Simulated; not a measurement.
## Competing steps

Reactants: C₂H₆F₂Si (CC[SiH](F)F) (brackets give SMILES or just the links). Saddle points were found for several chosen steps; others may exist. Gas-phase electronic energies, without zero-point energy, by CCSD(T) at an estimated basis limit (MP2 extrapolated from triple and quadruple zeta, plus CCSD(T) − MP2 in triple zeta); the program, def2-TZVPP and QZVPP, frozen cores, on PBE0-D4/def2-TZVP structures. Extrapolation: Hartree–Fock as exp(−7.88 √X), correlation as X^−2.97. No counterpoise correction.

(1) Rank the steps by the energy of their saddle points, lowest first, and give each saddle's height above the lowest. (Judge from chemistry; the value comes from the calculation.)
A. 1,1-elimination, to C₂H₆ (CC) + SiF₂ (breaks or loosens C–Si, H–Si; forms C–H)
B. β-hydrogen elimination, to SiH₂F₂ ([F][SiH2][F]) + C₂H₄ (C=C) (breaks or loosens C–H, C–Si; forms H–Si)

(2) Does the lowest of these saddles lead to the lowest end structure (the products still in contact)? (Judge from chemistry; the calculation decides.)

The T1 diagnostic stays at or below 0.016. The restricted Hartree–Fock reference is unstable towards an unrestricted one at one or more of these structures.

For scale, one of the runs: CCSD(T)/def2-TZVPP, 250 basis functions, launched by `dft run in.yaml --threads 8 --pin off --events-out ev --progress --plain --max-ram 19148MiB`. The run took 100 s on 8 CPU threads of an Arm Neoverse V1 (shared host), with 5.6 GiB of host memory at its peak.

Answers

(1) Computed: B (0.0 kJ/mol), A (23.2 kJ/mol). Heights count from the lowest.

The lowest of these saddles lies at 350.2 kJ/mol relative to the reactant.

(2) Computed: The two lowest ends lie about equal. Relative to the reactant, the ends lie at 140.7 (SiH₂F₂ ([F][SiH2][F]) + C₂H₄ (C=C)); 141.1 (C₂H₆ (CC) + SiF₂) kJ/mol.
